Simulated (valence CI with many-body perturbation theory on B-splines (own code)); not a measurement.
Results of a calculation; reference values are marked as such.
**Energy levels of At⁵⁴⁺**

Method: configuration interaction combined with many-body perturbation theory (CI+MBPT): three valence electrons over a frozen Dirac-Fock core [Ar] 3d10, a basis of 11 s, 11 p, 10 d, 8 f, 5 g, 2 h functions for each j, with the one-electron correlation potential Σ1 (screened to all orders), the two-electron term Σ2, the three-electron term Σ3, Breit, model QED; selected single and double excitations, second order for the rest, scaled by the run's own slope (own B-spline code, finite nucleus).

No measured spectrum was set against this ion. As an estimate, large intervals hold to a few tenths of a per cent, small ones and those within an open d or f shell to about a per cent.

Levels 91 to 135 of 173, with energies above the lowest level, (4s^2 4p1/2) J=1/2. "Leading %" is the weight of the configuration and term that name the level; weights of strongly mixed levels are sums over their largest components and can fall short. In the jj column 3d3/2^4 stands for four electrons in 3d with j = 3/2.

```csv
No.,Configuration,Term,J,E (eV),Leading %,g,Second component,Leading jj
91,4s.4p.4f,2D,3/2,999.6,55,0.822,19 % 4s.4p.4f 4F,4s 4p3/2 4f5/2 (69 %)
92,4s.4p.4f,2D,3/2,1001.6,85,0.862,8 % 4s.4d2 2P,4s 4p3/2 4f7/2 (63 %)
93,4s.4p.4f,2F,7/2,1001.8,39,1.071,22 % 4s.4p.4f 2G,4s 4p3/2 4f5/2 (48 %)
94,4s.4p.4f,2G,7/2,1006.5,35,1.064,32 % 4s.4d2 2F,4s 4p3/2 4f7/2 (42 %)
95,4s.4p.4f,2G,9/2,1007.6,80,1.125,11 % 4s.4p.4f 4G,4s 4p3/2 4f7/2 (89 %)
96,4s.4p.4f,2D,5/2,1009.5,46,1.231,17 % 4s.4d2 4P,4s 4p3/2 4f7/2 (60 %)
97,4s.4d2,2G,9/2,1018.4,34,1.203,33 % 4s.4d2 4F,4s 4d5/2^2 (60 %)
98,4s.4d2,2D,5/2,1022.2,35,1.236,31 % 4s.4p.4f 2D,4s 4d5/2^2 (57 %)
99,4s.4d2,2P,3/2,1027.3,44,1.061,36 % 4s.4d2 2D,4s 4d5/2^2 (85 %)
100,4s.4d2,2F,7/2,1030.5,38,1.059,22 % 4s.4d2 2G,4s 4d5/2^2 (64 %)
101,4s.4d2,2S,1/2,1031.1,65,1.832,16 % 4s.4d2 2P,4s 4d5/2^2 (94 %)
102,4p.4d2,4G°,5/2,1037.1,52,0.742,35 % 4p.4d2 2F°,4p1/2 4d3/2^2 (98 %)
103,4p.4d2,2P°,1/2,1058.5,44,0.648,40 % 4p.4d2 4D°,4p1/2 4d3/2^2 (98 %)
104,4p.4d2,2D°,3/2,1062.1,40,0.773,36 % 4p.4d2 4F°,4p1/2 4d3/2^2 (98 %)
105,4p2.4d,2D,3/2,1069.2,35,1.139,24 % 4p2.4d 4P,4p3/2^2 4d3/2 (98 %)
106,4p2.4d,4P,1/2,1074.6,44,1.593,29 % 4p2.4d 2P,4p3/2^2 4d3/2 (95 %)
107,4p2.4d,4D,5/2,1075.0,25,1.182,20 % 4p2.4d 2F,4p3/2^2 4d3/2 (90 %)
108,4p2.4d,2F,7/2,1080.7,46,1.102,24 % 4p2.4d 2G,4p3/2^2 4d3/2 (92 %)
109,4p.4d2,4G°,7/2,1083.0,50,1.011,12 % 4p.4d2 2G°,4p1/2 4d3/2 4d5/2 (91 %)
110,4p.4d2,2D°,5/2,1085.4,23,1.043,18 % 4p.4d2 4F°,4p1/2 4d3/2 4d5/2 (92 %)
111,4p.4d2,2H°,9/2,1086.1,46,0.997,24 % 4p.4d2 2G°,4p1/2 4d3/2 4d5/2 (80 %)
112,4p2.4d,2D,3/2,1087.9,65,0.878,11 % 4p2.4d 4D,4p3/2^2 4d3/2 (93 %)
113,4p.4d2,4D°,3/2,1089.0,39,1.140,21 % 4p.4d2 2D°,4p1/2 4d3/2 4d5/2 (95 %)
114,4p.4d2,4P°,1/2,1091.2,50,1.775,27 % 4p.4d2 4D°,4p1/2 4d3/2 4d5/2 (100 %)
115,4p.4d2,2F°,7/2,1102.6,24,1.070,20 % 4p.4d2 2G°,4p1/2 4d3/2 4d5/2 (66 %)
116,4p.4d2,4F°,5/2,1103.9,14,1.100,14 % 4p.4d2 4D°,4p1/2 4d3/2 4d5/2 (77 %)
117,4p2.4d,2F,7/2,1105.1,52,1.230,36 % 4p2.4d 4D,4p3/2^2 4d5/2 (96 %)
118,4p2.4d,4F,9/2,1105.3,60,1.240,37 % 4p2.4d 2G,4p3/2^2 4d5/2 (97 %)
119,4p2.4f,2G°,7/2,1107.8,59,0.925,31 % 4p2.4f 4G°,4p1/2 4p3/2 4f5/2 (91 %)
120,4p.4d2,4D°,3/2,1109.7,24,1.135,18 % 4p.4d2 2P°,4p1/2 4d3/2 4d5/2 (70 %)
121,4p2.4f,4G°,5/2,1109.8,44,0.895,25 % 4p2.4f 2D°,4p1/2 4p3/2 4f5/2 (93 %)
122,4p2.4d,2P,1/2,1112.4,53,1.270,28 % 4p2.4d 2S,4p3/2^2 4d5/2 (95 %)
123,4p2.4f,4F°,3/2,1113.2,60,0.692,13 % 4p2.4f 2D°,4p1/2 4p3/2 4f5/2 (78 %)
124,4p2.4f,4G°,9/2,1116.0,32,1.062,30 % 4p2.4f 2G°,4p1/2 4p3/2 4f5/2 (60 %)
125,4p2.4f,2F°,5/2,1116.8,44,1.006,15 % 4p2.4f 4F°,4p1/2 4p3/2 4f5/2 (72 %)
126,4p2.4f,4D°,7/2,1117.9,47,1.229,15 % 4p2.4f 4G°,4p1/2 4p3/2 4f7/2 (72 %)
127,4p2.4f,2D°,3/2,1119.9,44,1.021,29 % 4p2.4f 4D°,4p1/2 4p3/2 4f5/2 (86 %)
128,4p2.4d,2D,5/2,1120.5,75,1.202,16 % 4p2.4d 4D,4p3/2^2 4d5/2 (98 %)
129,4p2.4f,2P°,1/2,1121.7,60,0.419,36 % 4p2.4f 4D°,4p1/2 4p3/2 4f5/2 (96 %)
130,4p2.4f,4F°,9/2,1122.3,41,1.217,31 % 4p2.4f 4G°,4p1/2 4p3/2 4f7/2 (90 %)
131,4p2.4f,2G°,9/2,1124.7,29,1.120,17 % 4p2.4f 2H°,4p1/2 4p3/2 4f7/2 (58 %)
132,4p2.4f,2D°,5/2,1124.9,46,1.235,38 % 4p2.4f 4D°,4p1/2 4p3/2 4f7/2 (89 %)
133,4p2.4f,2H°,11/2,1125.1,62,1.147,34 % 4p2.4f 4G°,4p1/2 4p3/2 4f7/2 (96 %)
134,4p2.4f,2F°,7/2,1125.2,53,1.103,10 % 4p2.4f 4G°,4p1/2 4p3/2 4f7/2 (80 %)
135,4p.4d2,4D°,7/2,1127.3,22,1.161,17 % 4p2.4f 2G°,4p1/2 4p3/2 4f5/2 (38 %)
```

Where two levels of one J and parity lie close, their mixing, g and order are uncertain.

The run behind this needed 76 s of wall time on one thread of Arm Neoverse V2. The host was shared, so the time is rough.
